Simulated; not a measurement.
The magnesium ion Mg+, 11 electrons, occupied as [Ne] 3s1 (the NIST ground configuration).

Method: scalar-relativistic Kohn-Sham, r2SCAN, spin-unpolarised, spherical densities, finite nucleus; meta-GGA in the generalised Kohn-Sham scheme; Fermi nuclear charge, rms radius 3.057 fm; computed with a radial shooting solver on a logarithmic mesh with Libxc functionals.

Energy parts (eV):
| part | energy |
|---|---|
| total | -5444.363 |
| kinetic | 5451.334 |
| electron-nucleus | -12962.859 |
| Hartree | 2509.381 |
| exchange-correlation | -442.219 |

Orbitals (lengths in bohr, moments of r in powers of bohr; <r^-3> diverges for s and p1/2; r(90%) holds 90 % of the orbital's charge):
1s: occ. 2; eigenvalue (eV) -1278.157; r(90%) 0.233
2s: occ. 2; eigenvalue (eV) -92.0896; r(90%) 1.10
2p: occ. 6; eigenvalue (eV) -57.1898; <r^-3> 25.62; r(90%) 1.17
3s: occ. 1; eigenvalue (eV) -11.3023; r(90%) 4.29

The highest occupied level is 3s at -11.302 eV. For comparison, the ionisation energy in NIST's Atomic Spectra Database is 15.035 eV (measured). In exact Kohn-Sham theory the highest level is minus the ionisation energy, but local and semilocal functionals leave it too shallow, through self-interaction and a potential that decays too fast; potentials with the right tail come closer. The density falls to 0.001 e/bohr^3 at r = 3.85 bohr. Summed over all electrons, <r^2> = 14.14 bohr^2, which gives a Langevin (diamagnetic) susceptibility term of -11.2 x 10^-6 cm^3/mol. The electron density at the nucleus is 1160 e/bohr^3 (large components only).

Beside tabulated values, note that spin-unpolarised runs miss the spin-polarisation part of the exchange energy of open shells.

The calculation behind this took 0.07 s of wall time on one thread (processor not recorded).
